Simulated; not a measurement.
Two isomers of C3H6SSi: A = `CC#CS[SiH3]`, B = `S[SiH2]C1=CC1`.

Calculated with an electronic-structure code (gas phase, PBE0-D4/def2-TZVP geometries, no zero-point term in ΔE). CCSD(T)/CBS is the MP2 limit (def2-TZVPP, def2-QZVPP) plus CCSD(T) − MP2 in def2-TZVPP, frozen cores. DFT in def2-TZVPP. B3LYP here is the variant with VWN-RPA as its local correlation; programs differ in this. Each species was taken in one conformer, which may not be the lowest.

(1) Which isomer does CCSD(T)/CBS put lower? Give the gap. (Best estimate.)

(2) Give E(B) − E(A) in kcal/mol with CCSD/def2-TZVPP, HF/def2-TZVPP, B3LYP-D4, r2SCAN-D4, B3LYP, ωB97M-V, CCSD(T)/def2-TZVPP. (An estimate is asked.)

Largest T1 diagnostic: 0.012.

Results:

(1) Computed: A, by 6.5 kcal/mol.

(2) The program gave: CCSD/def2-TZVPP 6.8, HF/def2-TZVPP 9.7, B3LYP-D4 8.5, r2SCAN-D4 5.9, B3LYP 9.0, ωB97M-V 5.4, CCSD(T)/def2-TZVPP 6.9. None reverses the order clearly.

From PBE to PBE0 (25 % exact exchange), in def2-TZVPP and without D4, E(B) − E(A) moves by −1.2 kcal/mol. In def2-TZVPP, CCSD(T) changes the Hartree–Fock value by −2.8 kcal/mol (the triples alone add +0.1 kcal/mol) and MP2 changes it by −1.9 kcal/mol.

Wall times of runs on species here (11 atoms): PBE0-D4/def2-TZVPP single point (2 runs), 1.1 to 3.2 s each; CCSD(T)/def2-TZVPP single point (2 runs), 35 s to 2.3 min each. They ran on 4 threads of AMD EPYC 9R45 or Arm Neoverse V1. The hosts were shared with other jobs. The program was a development build.
